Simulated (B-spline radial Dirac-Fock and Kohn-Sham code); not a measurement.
Neutral hassium: differential elastic cross section for electrons at 200 eV

Model: relativistic (Dirac) partial waves in the static field of the Dirac-Fock atom with Furness-McCarthy exchange, without polarisation or absorption potentials. Program: a B-spline atomic structure program. Below a few hundred eV the neglected polarisation potential matters, most of all at small angles.

The run's input, task.json:

```json
{"items": [{
  "Z": 108,
  "q": 0,
  "cfg": [[1, 0, 2], [2, 0, 2], [2, 1, 6], [3, 0, 2], [3, 1, 6], [3, 2, 10], [4, 0, 2], [4, 1, 6], [4, 2, 10], [4, 3, 14], [5, 0, 2], [5, 1, 6], [5, 2, 10], [5, 3, 14], [6, 0, 2], [6, 1, 6], [6, 2, 6], [7, 0, 2]],
  "A": 269,
  "rrms": 5.9666,
  "do": "elastic",
  "energies": [[200, 0]],
  "theta": [0, 1, 2, 3, 5, 7, 10, 15, 20, 25, 30, 40, 50, 60, 70, 80, 90, 100, 110, 120, 130, 140, 150, 160, 170, 180]
}]}
```

Launch: `python xray2_run.py task.json out`

| θ (°) | dσ/dΩ (a₀²/sr) | Sherman function |
| --- | --- | --- |
| 0 | 89.8 | 0.000 |
| 1 | 89.0 | 0.001 |
| 2 | 86.8 | 0.002 |
| 3 | 83.2 | 0.003 |
| 5 | 72.6 | 0.005 |
| 7 | 59.4 | 0.007 |
| 10 | 39.1 | 0.011 |
| 15 | 14.3 | 0.019 |
| 20 | 3.52 | 0.011 |
| 25 | 0.651 | -0.208 |
| 30 | 0.419 | -0.442 |
| 40 | 0.503 | -0.022 |
| 50 | 0.325 | 0.554 |
| 60 | 0.216 | 0.674 |
| 70 | 0.0941 | -0.488 |
| 80 | 0.431 | -0.447 |
| 90 | 0.992 | -0.189 |
| 100 | 0.827 | -0.096 |
| 110 | 0.177 | 0.122 |
| 120 | 0.214 | 0.295 |
| 130 | 0.773 | 0.075 |
| 140 | 0.604 | 0.044 |
| 150 | 0.0559 | -0.417 |
| 160 | 1.05 | -0.062 |
| 170 | 3.65 | -0.016 |
| 180 | 5.12 | 0.000 |

The total elastic cross section is 16.6 a₀², the first transport cross section 7.82 a₀² and the second, weighted with (3/2) sin²θ, 6.49 a₀². The mean deflection is ⟨1 − cos θ⟩ = 0.470, and 25 % of the collisions scatter beyond 90°.

On this grid of angles the cross section has minima near 30°, 70°, 110°, 150°, from interference among the few low partial waves with large phase shifts.

Phase shifts modulo π (rad) for κ = −1 to −5: -0.111, 0.298, 0.725, 0.683, -0.263.

Values without a named source are computed, but for edge energies of neutral atoms, which are taken from tables.
